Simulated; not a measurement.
Reactions of `N=CCC=N`.

Calculated with an electronic-structure code (gas phase, PBE0-D4/def2-TZVP geometries, no zero-point term in ΔE). CCSD(T)/CBS is the MP2 limit (def2-TZVPP, def2-QZVPP) plus CCSD(T) − MP2 in def2-TZVPP, frozen cores. This one scheme is used for every species. For Se outer-core shells are correlated without core-valence functions, which leaves a few kJ/mol of doubt a bond. Scalar relativity is left out up to krypton. Each species was taken in one conformer, which may not be the lowest.

Question: Order these by ΔE at CCSD(T)/CBS, lowest first. (Best estimate.)
A. `N=CCC=N` → `CNC1C=N1`
B. `N=CCC=N` + `CC[SeH]` → `CC[Se]C=N` + `CC=N`
C. `N=CCC=N` + HCl → `N=CCCl` + `C=N`
D. `N=CCC=N` + `BN` → `N=CBN` + `CC=N`
E. `N=CCC=N` → `CN1C=NC1`
F. `N=CCC=N` + H₂ → `CC=N` + `C=N`

Answer: F (-36.5 kJ/mol), D (-21.0 kJ/mol), B (-5.6 kJ/mol), C (+47.9 kJ/mol), E (+81.7 kJ/mol), A (+132.1 kJ/mol).

Largest T1 diagnostic: 0.013, for `CN1C=NC1`.

Wall-clock times of runs on species here: CCSD(T)/def2-TZVPP single point (12 runs), 0.1 s to 4.8 min each. They ran on 2 to 4 threads of various Arm Neoverse processors (where recorded). Some shared hosts; development build.
